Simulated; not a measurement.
Reactions of C$_{2}$H$_{8}$Si, SMILES `C[SiH2]C`.

Computed with an electronic-structure code on PBE0-D4/def2-TZVP structures; ΔE is electronic, products minus reactants. CCSD(T)/CBS is the MP2 limit (def2-TZVPP, def2-QZVPP) plus CCSD(T) − MP2 in def2-TZVPP, frozen cores. This one scheme is used for every species, atoms too. Functionals use def2-TZVPP. Open shells (•) are unrestricted, without spin–orbit coupling. Elements past krypton have def2 core potentials. For Br, I, Se outer-core shells are correlated without core-valence functions, so the limit isn't a true one: a few kJ/mol of doubt a bond, and 10 to 20 or more in all where bonds break to atoms. Scalar relativity is left out up to krypton. One conformer a species, not always the lowest.

```csv
reaction,ωB97M-V (kJ/mol),B2PLYP (kJ/mol)
`C[SiH2]C` → `C[Si]C` + H₂,247,250
`C[SiH2]C` + `CCSB(O)O` → `CCS[SiH2]C` + `CB(O)O`,8,8
`C[SiH2]C` → CH₄ + `C[SiH]`,224,222
`C[SiH2]C` + `CC[SiH2]I` → `C[SiH](C)I` + `CC[SiH3]`,-7,-6
`C[SiH2]C` + `[BH2][AlH][OH]` → `[BH2][AlH][O][SiH2]C` + CH₄,-119,-125
`C[SiH2]C` + `OB(F)Br` → `C[SiH](C)Br` + `OBF`,-41,-39
`C[SiH2]C` + H• → `C[SiH]C`• + H₂,-40,-50
`C[SiH2]C` + `C[SeH]` → `C[SiH2][Se]C` + CH₄,-68,-68
`C[SiH2]C` + `CO[Si](N)(F)F` → `CN[Si](F)(F)OC` + `C[SiH3]`,82,80
`C[SiH2]C` + CH₃OH → `CO[SiH2]C` + CH₄,-99,-104
```

(1) Give the CCSD(T)/CBS values in the same order. (An estimate is asked.)

Largest T1 diagnostic: 0.013, for `OBF`.

Answers

(1) The calculation gave: 250, 6, 228, -7, -121, -43, -47, -73, 83, -100 kJ/mol.

Wall times of runs on species here (2 to 15 atoms): PBE0-D4/def2-TZVPP single point (24 runs), 0.05 to 7.5 s each on 2 to 4 threads, plus one NVIDIA H100 GPU for 3 of the runs; PBE0-D4/def2-TZVP vibrational analysis (19 runs), 0.15 s to 3.3 min each on 2 to 4 threads. They ran on various AMD EPYC, Arm Neoverse and Intel Xeon processors (where recorded). Some hosts and some GPUs were shared, and the program was a development build.
